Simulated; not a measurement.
Results of a calculation; reference values are marked as such.
All-electron atom: Pm3+ in [Xe] 4f4 (the NIST ground configuration).

Code: a radial shooting solver on a logarithmic mesh with Libxc functionals. Model: scalar-relativistic Kohn-Sham, TASK exchange with Perdew-Wang LDA correlation, spin-polarised, spherical densities, finite nucleus; open shells are filled with parallel spins first (spin-orbit coupling, left out, can overturn this in heavy ions); meta-GGA in the generalised Kohn-Sham scheme; Fermi nuclear charge, rms radius 4.962 fm.

Energy parts (eV):
| part | energy |
|---|---|
| total | -272604.80 |
| kinetic | 290710.13 |
| electron-nucleus | -661112.76 |
| Hartree | 103957.24 |
| exchange-correlation | -6159.41 |

Orbitals (lengths in bohr, moments of r in powers of bohr; r(max) is where P^2 peaks; r(90%) holds 90 % of the orbital's charge):
orbital  occ.  eigenvalue (eV)  r(90%)      <r^2>   r(max)
1s up       1        -45122.45  0.0419  0.0007329  0.01479
1s down     1        -45122.45  0.0419  0.0007329  0.01479
2s down     1        -7389.338   0.153    0.01158  0.08383
2s up       1        -7389.333   0.153    0.01158  0.08383
2p down     3        -6601.042   0.142   0.009279  0.06763
2p up       3        -6601.041   0.142   0.009279  0.06763
3s up       1        -1645.735   0.383    0.07770   0.2387
3s down     1        -1643.798   0.382    0.07758   0.2386
3p up       3        -1397.254   0.388    0.07776   0.2339
3p down     3        -1395.303   0.387    0.07761   0.2337
3d up       5        -1055.475   0.369    0.06584   0.1919
3d down     5        -1053.949   0.368    0.06565   0.1918
4s up       1        -358.2250   0.853     0.3982   0.5527
4s down     1        -353.4837   0.853     0.3981   0.5525
4p up       3        -275.9135   0.914     0.4490   0.5766
4p down     3        -271.1101   0.914     0.4489   0.5762
4d up       5        -158.8134    1.03     0.5469   0.6024
4d down     5        -153.8450    1.03     0.5482   0.6018
5s up       1         -73.0997    2.01      2.210    1.274
5s down     1         -70.0203    2.05      2.288    1.289
5p up       3         -51.3947    2.29      2.834    1.424
5p down     3         -49.0841    2.35      2.969    1.447
4f up       4         -32.6981    1.54      1.063   0.6254

The highest occupied level is 4f up at -32.698 eV. The density falls to 0.001 e/bohr^3 at r = 3.31 bohr. Spin moment in Bohr magnetons: 4.

Empty levels of this run are not shown, since the potential may be unsettled where no density lies.

Timing: the run behind this took 0.24 s (wall time) on one thread (processor not recorded).
